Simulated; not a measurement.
Ionisation ladder of curium, from Cm22+ to Cm43+. Each ion is in the ground configuration listed by NIST, and IE = E(next ion) - E(this ion). Method: non-relativistic Kohn-Sham, TPSS, spin-polarised, spherical densities, point nucleus; open shells are filled with parallel spins first (spin-orbit coupling, left out, can overturn this in heavy ions); meta-GGA in the generalised Kohn-Sham scheme; relativity is left out, which matters for an element this heavy; computed with a radial shooting solver on a logarithmic mesh with Libxc functionals.

species,configuration,E (hartree),"IE, Delta-SCF (eV)",<r> HOMO (bohr),"IE, NIST (eV)",kind,error (eV)
Cm22+,[Xe] 4f14 5d6,-28226.9777,586.17,0.727,580,theory,+6.2
Cm23+,[Xe] 4f14 5d5,-28205.4364,624.74,0.720,611,theory,+13.7
Cm24+,[Xe] 4f14 5d4,-28182.4774,655.75,0.714,657,theory,-1.3
Cm25+,[Xe] 4f14 5d3,-28158.3792,687.00,0.708,689,theory,-2.0
Cm26+,[Xe] 4f14 5d2,-28133.1325,718.47,0.702,723,theory,-4.5
Cm27+,[Xe] 4f14 5d1,-28106.7293,750.11,0.696,755,theory,-4.9
Cm28+,[Xe] 4f14,-28079.1631,891.48,0.664,910,theory,-18.5
Cm29+,[Kr] 4d10 4f14 5s2 5p5,-28046.4019,924.29,0.659,950,theory,-25.7
Cm30+,[Kr] 4d10 4f14 5s2 5p4,-28012.4350,956.65,0.655,990,theory,-33.3
Cm31+,[Kr] 4d10 4f14 5s2 5p3,-27977.2787,999.13,0.651,1030,theory,-30.9
Cm32+,[Kr] 4d10 4f14 5s2 5p2,-27940.5614,1032.8,0.647,1140,theory,-107.2
Cm33+,[Kr] 4d10 4f14 5s2 5p1,-27902.6059,1066.0,0.643,1180,theory,-114.0
Cm34+,[Kr] 4d10 4f14 5s2,-27863.4298,1161.3,0.629,1300,theory,-138.7
Cm35+,[Kr] 4d10 4f14 5s1,-27820.7517,1199.2,0.625,1340,theory,-140.8
Cm36+,[Kr] 4d10 4f14,-27776.6817,1615.1,0.310,1480,theory,+135.1
Cm37+,[Kr] 4d10 4f13,-27717.3261,1684.1,0.307,1560,theory,+124.1
Cm38+,[Kr] 4d10 4f12,-27655.4368,1754.0,0.304,1650,theory,+104.0
Cm39+,[Kr] 4d10 4f11,-27590.9794,1824.8,0.301,1730,theory,+94.8
Cm40+,[Kr] 4d10 4f10,-27523.9205,1896.4,0.299,1810,theory,+86.4
Cm41+,[Kr] 4d10 4f9,-27454.2275,1969.0,0.296,1890,theory,+79.0
Cm42+,[Kr] 4d10 4f8,-27381.8689,2042.3,0.294,1980,theory,+62.3
Cm43+,[Kr] 4d10 4f7,-27306.8147,2136.2,0.290,2060,theory,+76.2

Reference values: NIST Atomic Spectra Database (exp. = measured, semi-emp. = semi-empirical, theory = theoretical value adopted there). The ionisation energy per charge of the ion left behind rises most, in proportion, at Cm36+ ([Kr] 4d10 4f14), from 33.311 to 43.653 eV. Relativity is left out here, which matters for elements this heavy. Open shells are spherical and high-spin; term and fine-structure splittings are not resolved.

Run times: 23 timed runs behind this took 0.13 to 0.21 s of wall time each (median 0.18 s), on one thread (processor not recorded).
